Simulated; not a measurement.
Reactions of `FCOC(F)[SiH3]`.

Program: an electronic-structure code. Geometries: PBE0-D4/def2-TZVP. ΔE: electronic, gas phase. CCSD(T)/CBS adds triple-zeta CCSD(T) − MP2 to the extrapolated MP2 energy (def2 sets, frozen cores). This one scheme is used for every species. DFT in def2-TZVPP. def2 core potentials past Kr. For Br, Te outer-core shells are correlated without core-valence functions, which leaves a few kJ/mol of doubt a bond. Scalar relativity is left out up to krypton. Each species was taken in one conformer, which may not be the lowest.

```csv
reaction,CCSD(T)/CBS(def2) (kJ/mol)
`FCOC(F)[SiH3]` + `CCBS` → `CCBS[SiH3]` + `FCOCF`,?
`FCOC(F)[SiH3]` + H₂Te → `FC([SiH3])[TeH]` + `OCF`,-20
`FCOC(F)[SiH3]` + `C[SiH2]Cl` → `[SiH3]C[SiH2]Cl` + `FCOCF`,-32
`FCOC(F)[SiH3]` + `NC(F)S` → `FC([SiH3])S` + `NC(F)OCF`,?
`FCOC(F)[SiH3]` + `CB(C)O` → `CB(C)O[SiH3]` + `FCOCF`,-111
`FCOC(F)[SiH3]` + `[CH3][AlH][Cl]` → `[SiH3][CH2][AlH][Cl]` + `FCOCF`,?
`FCOC(F)[SiH3]` + NH₃ → `NC(F)[SiH3]` + `OCF`,-12
`FCOC(F)[SiH3]` + `BO` → `BOCF` + `OC(F)[SiH3]`,15
`FCOC(F)[SiH3]` + `OB(O)Br` → `OB(Br)O[SiH3]` + `FCOCF`,-121
`FCOC(F)[SiH3]` + `[NH2][AlH2]` → `FC[NH][AlH2]` + `OC(F)[SiH3]`,-2
```

(1) Fill in the missing values. (Best estimate.)

Largest T1 diagnostic: 0.014, for `BO`.

## Answers

(1) Computed: `FCOC(F)[SiH3]` + `CCBS` → `CCBS[SiH3]` + `FCOCF`: -80.1 kJ/mol; `FCOC(F)[SiH3]` + `NC(F)S` → `FC([SiH3])S` + `NC(F)OCF`: -36.0 kJ/mol; `FCOC(F)[SiH3]` + `[CH3][AlH][Cl]` → `[SiH3][CH2][AlH][Cl]` + `FCOCF`: -38.9 kJ/mol.

Wall-clock times of runs on species here (3 to 14 atoms): PBE0-D4/def2-TZVPP single point (25 runs), 0.25 to 8.5 s each on 2 to 4 threads; PBE0-D4/def2-TZVP vibrational analysis (24 runs), 1.5 s to 5.7 min each on 2 to 4 threads, plus one NVIDIA H100 GPU for one of the runs. They ran on various AMD EPYC, Arm Neoverse and Intel Xeon processors (where recorded). Some hosts and some GPUs were shared, and the program was a development build.
